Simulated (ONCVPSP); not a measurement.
An odd input for ONCVPSP 4.0.1 (arsenic)

Command:

```bash
oncvpsp.x < As.dat > As.out
```

Input:

```
# ATOM AND REFERENCE CONFIGURATION
# atsym  z   nc   nv     iexc    psfile
  As 33.00    6    1        4      upf
#
#   n    l    f
    1    0    2.00
    2    0    2.00
    2    1    6.00
    3    0    2.00
    3    1    6.00
    3    2   10.00
    4    0    2.00
#
# PSEUDOPOTENTIAL AND OPTIMIZATION
# lmax
    2
#
#   l,   rc,      ep,       ncon, nbas, qcut
    0    1.45    0.00    4    5    4.30
    1    1.45    0.10    4    7    5.10
    2    1.35    0.03    3    6    7.30
#
# LOCAL POTENTIAL
# lloc, lpopt,  rc(5),   dvloc0
    4    5    1.30    0.00
#
# VANDERBILT-KLEINMAN-BYLANDER PROJECTORs
# l, nproj, debl
    0    2    1.80
    1    3    1.90
    2    3    1.50
#
# MODEL CORE CHARGE
# icmod, fcfact, rcfact
    1    0.15    0.00
#
# LOG DERIVATIVE ANALYSIS
# epsh1, epsh2, depsh
   -3.00    5.00    0.02
#
# OUTPUT GRID
# rlmax, drl
    6.00    0.01
#
# TEST CONFIGURATIONS
# ncnf
    4
# nvcnf
#   n    l    f
    2
    4    0    2.00
    4    1    3.00
#
    2
    4    0    2.00
    4    1    2.00
#
    2
    4    0    2.00
    4    1    1.00
#
    1
    4    0    1.00
#
```

This is an input that runs to its end, with one change: nbas of l = 0 set to 5. The unchanged file is no sound one. Note: ghosts flagged at negative energy: p at -137.9 eV, d at -74.8 eV (a further GHOST(-) flag falls on a real empty level of the atom); GHOST(+) flagged for s at 55.8 eV. A true bound ghost makes a file unfit for plane-wave use.

**Question.** How does the run end?

**Answer.** The program refuses the input: "test_data: must have ncon+3 <= nbas <= ncon+5, l= 0".

```
ONCVPSP  (Optimized Norm-Conservinng Vanderbilt PSeudopotential)
scalar-relativistic version 4.0.1

test_data: must have ncon+3 <= nbas <= ncon+5, l=   0
 for nproj=2
ERROR: test_data found   1 ERROR; stopping
```
